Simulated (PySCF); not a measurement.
## NMR data sheet: C6H9NSi

```yaml
Formula: C6H9NSi
SMILES: C1=C[SiH2]N(C2=CC2)C1
InChI: InChI=1S/C6H9NSi/c1-4-7(8-5-1)6-2-3-6/h1-2,5H,3-4,8H2
Point_group_of_the_computed_structure: Cs
Degrees_of_unsaturation: 4
Carbon_signals: 6
Proton_signals: 6
```

Molfile (atoms numbered from 1):
```
C6H9NSi
     RDKit          3D

 17 18  0  0  0  0  0  0  0  0999 V2000
   -1.6952    0.7055   -1.3803 C   0  0  0  0  0  0  0  0  0  0  0  0
   -2.4763   -0.0539   -0.6209 C   0  0  0  0  0  0  0  0  0  0  0  0
   -1.4816   -0.8901    0.7291 Si  0  0  0  0  0  4  0  0  0  0  0  0
   -0.0467   -0.1134    0.1251 N   0  0  0  0  0  0  0  0  0  0  0  0
    1.1970   -0.2246    0.6189 C   0  0  0  0  0  0  0  0  0  0  0  0
    2.0602   -0.6982    1.4754 C   0  0  0  0  0  0  0  0  0  0  0  0
    2.6055    0.2373    0.4272 C   0  0  0  0  0  0  0  0  0  0  0  0
   -0.2457    0.7438   -1.0291 C   0  0  0  0  0  0  0  0  0  0  0  0
   -2.0245    1.2941   -2.2248 H   0  0  0  0  0  0  0  0  0  0  0  0
   -3.5349   -0.1455   -0.7947 H   0  0  0  0  0  0  0  0  0  0  0  0
   -1.3926   -2.3505    0.6342 H   0  0  0  0  0  0  0  0  0  0  0  0
   -1.7967   -0.4676    2.0971 H   0  0  0  0  0  0  0  0  0  0  0  0
    2.3112   -1.2960    2.3127 H   0  0  0  0  0  0  0  0  0  0  0  0
    3.1970   -0.1535   -0.3987 H   0  0  0  0  0  0  0  0  0  0  0  0
    2.8842    1.2543    0.6965 H   0  0  0  0  0  0  0  0  0  0  0  0
    0.3647    0.3982   -1.8743 H   0  0  0  0  0  0  0  0  0  0  0  0
    0.0674    1.7721   -0.8032 H   0  0  0  0  0  0  0  0  0  0  0  0
  1  2  2  0
  2  3  1  0
  3  4  1  0
  4  5  1  0
  5  6  2  0
  6  7  1  0
  4  8  1  0
  8  1  1  0
  7  5  1  0
  1  9  1  0
  2 10  1  0
  3 11  1  0
  3 12  1  0
  6 13  1  0
  7 14  1  0
  7 15  1  0
  8 16  1  0
  8 17  1  0
M  END
```

- σ from GIAO-PBE0/pcSseg-1
- geometry: GFN2-xTB
- program: PySCF 2.14.0 with density-fitted response routines
- isolated molecule, one computed conformer, fast rotation and ring inversion assumed for equivalent nuclei, relativity neglected

Referencing at the same level of theory: ¹H (σref 31.72) and ¹³C (σref 186.93) and ²⁹Si (σref 349.16) vs TMS; ¹⁵N (σref 267.73) against NH3.

```tsv
carbon	δC, type	δH (multiplicity)	HMBC from (2–3 bonds)	span of the C tensor (ppm)
C1	157.1, CH	7.17 (m)	H10, H11/H12, H16/H17	239
C2	129.5, CH	6.12 (m)	H9, H11/H12, H16/H17	209
C5	128.9, C	–	H11/H12, H13, H16/H17, H14/H15	224
C6	67.9, CH	5.13 (t)	H14/H15	154
C7	12.0, CH2	1.55 (m)	H13	90
C8	63.8, CH2	4.59 (m)	H9, H10, H11/H12	57
```

Other nuclei:
```tsv
atoms	nucleus	environment	δ (ppm)	σ (ppm)
H11/H12	¹H	hydrogen on a silicon bonded to C, N, in a 5-membered ring	5.48	26.24
Si3	²⁹Si	silicon bonded to C, N, 2 H, in a 5-membered ring	-26.2	375.3
N4	¹⁵N	enamine nitrogen	67.3	200.5
```

- Carbon types of the structure: 1 × C, 3 × CH, 2 × CH2, leaving 2 H on heteroatoms.
- δC 157.1, 129.5: alkene CH; as expected for a trigonal carbon in a double bond.
- δC 128.9: alkene carbon bearing nitrogen; as expected for a trigonal carbon in a double bond.
- δC 67.9: β carbon of an enol-ether or enamine type C=C; the O or N lone pair pushes π density onto this β carbon and shields it.
- δC 63.8: allylic sp3 CH2 bonded to N; the inductive effect lowers its shielding.
- δH 4.59: hydrogen on an allylic sp3 CH2 bonded to N; its carbon carries N, an electronegative neighbour.

Shifts are as computed. Against solution values, carbons near 30 ppm lie about +3 ppm off and those near 130 ppm about +5 ppm. Of 1211 compounds with measured shifts, 218 miss one by over three times the rms of a fit or turn the order of signals round; such compounds aren't used in these exercises. Experimental scales use liquid or dissolved standards, which lie at an offset from isolated NH3 (liquid NH3: subtract about 20 ppm). No couplings were computed; multiplicities are counted from neighbouring protons, with m where these are inequivalent, close in shift, in a saturated or five-membered ring or joined by F or P, and br s for small geminal =CH2 splittings.

The PBE0/pcSseg-1 NMR shielding run behind this (17 atoms in its input) took 47 s of wall time on one thread of Arm Neoverse V1, with a peak memory of 0.76 GiB. The host was shared, so the time is rough.
